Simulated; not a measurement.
Minus the highest occupied eigenvalue as an estimate of the ionisation energy, Au to Au19+. The LB94 potential has the -1/r tail that LDA and GGA lack but no energy functional. Calculated with a radial shooting solver on a logarithmic mesh with Libxc functionals: Dirac Kohn-Sham, LB94 model potential, spin-unpolarised, spherical densities, finite nucleus; open shells fill j = l - 1/2 first; Fermi nuclear charge, rms radius 5.4371 fm.

| species | configuration | HOMO | -e(HOMO) (eV) | <r> (bohr) | IE, NIST (eV) | kind |
|---|---|---|---|---|---|---|
| Au | [Xe] 4f14 5d10 6s1 | 6s1/2 | 10.938 | 2.70 | 9.226 | exp. |
| Au+ | [Xe] 4f14 5d10 | 5d5/2 | 21.414 | 1.59 | 20.20 | exp. |
| Au2+ | [Xe] 4f14 5d9 | 5d5/2 | 34.038 | 1.51 | 30 | theory |
| Au3+ | [Xe] 4f14 5d8 | 5d5/2 | 47.819 | 1.45 | 45 | theory |
| Au4+ | [Xe] 4f14 5d7 | 5d5/2 | 62.598 | 1.40 | 60 | theory |
| Au5+ | [Xe] 4f14 5d6 | 5d5/2 | 78.264 | 1.35 | 74 | theory |
| Au6+ | [Xe] 4f14 5d5 | 5d5/2 | 94.735 | 1.32 | 94 | theory |
| Au7+ | [Xe] 4f14 5d4 | 5d3/2 | 114.43 | 1.25 | 112 | theory |
| Au8+ | [Xe] 4f14 5d3 | 5d3/2 | 132.64 | 1.22 | 130 | theory |
| Au9+ | [Xe] 4f14 5d2 | 5d3/2 | 151.53 | 1.19 | 149 | theory |
| Au10+ | [Xe] 4f14 5d1 | 5d3/2 | 171.06 | 1.17 | 168 | semi-emp. |
| Au11+ | [Xe] 4f14 | 5p3/2 | 249.29 | 1.01 | 248 | semi-emp. |
| Au12+ | [Kr] 4d10 4f14 5s2 5p5 | 5p3/2 | 272.21 | 0.991 | 275 | theory |
| Au13+ | [Kr] 4d10 4f14 5s2 5p4 | 5p3/2 | 295.60 | 0.978 | 299 | theory |
| Au14+ | [Kr] 4d10 4f14 5s2 5p3 | 5p3/2 | 319.47 | 0.965 | 324 | theory |
| Au15+ | [Kr] 4d10 4f14 5s2 5p2 | 5p1/2 | 367.05 | 0.894 | 365 | theory |
| Au16+ | [Kr] 4d10 4f14 5s2 5p1 | 5p1/2 | 393.25 | 0.883 | 392 | theory |
| Au17+ | [Kr] 4d10 4f14 5s2 | 4f7/2 | 458.22 | 0.478 | 433 | theory |
| Au18+ | [Kr] 4d10 4f13 5s2 | 5s1/2 | 493.21 | 0.826 | 487 | theory |
| Au19+ | [Kr] 4d10 4f12 5s2 | 5s1/2 | 525.45 | 0.814 | 520 | theory |

Reference values: NIST Atomic Spectra Database (exp. = measured, semi-emp. = semi-empirical, theory = theoretical value adopted there). Spin polarisation and multiplet splitting are left out.

Beside tabulated values, note that spin-unpolarised runs miss the spin-polarisation part of the exchange energy of open shells.

Time and hardware: 20 timed runs behind this took 0.17 to 5.5 s of wall time each (median 0.21 s), on one thread (processor not recorded).
